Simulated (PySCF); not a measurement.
C2HCl2, SMILES C(Cl)=[C]Cl (connectivity only; charge and spin as stated), charge +1, multiplicity 1.

Geometry: B3LYP-D3(BJ)/def2-SVP. The spin state was assumed, not searched. The isomer is the one that the SMILES or the coordinates give; other isomers of the formula were not compared.

The numbers are results of B3LYP-D3(BJ)/def2-SVP (PySCF 2.14.0), not measurements.

Frequencies are harmonic and unscaled.

Computed harmonic wavenumbers and intensities:
```
mode  ν (cm⁻¹)  IR (km/mol)  Raman (Å⁴/amu)  depolarisation  moving atoms (share of kinetic energy)
----  --------  -----------  --------------  --------------  --------------------------------------
1           88          3.4             1.6            0.73                         Cl 66 %, C 31 %
2          258          6.6             3.3            0.75                          C 83 %, H 11 %
3          487          1.2             1.3            0.26                         C 68 %, Cl 30 %
4          722          8.1            23.2            0.18                         C 64 %, Cl 31 %
5          732         25.8             2.2            0.75                          H 66 %, C 33 %
6          897         82.4             2.9            0.63                 C 54 %, Cl 27 %, H 19 %
7         1146          2.1            11.3            0.71                          H 76 %, C 22 %
8         1844         99.7            13.8            0.16                                  C 97 %
9         3090        138.2            99.0            0.36                                  H 92 %
```
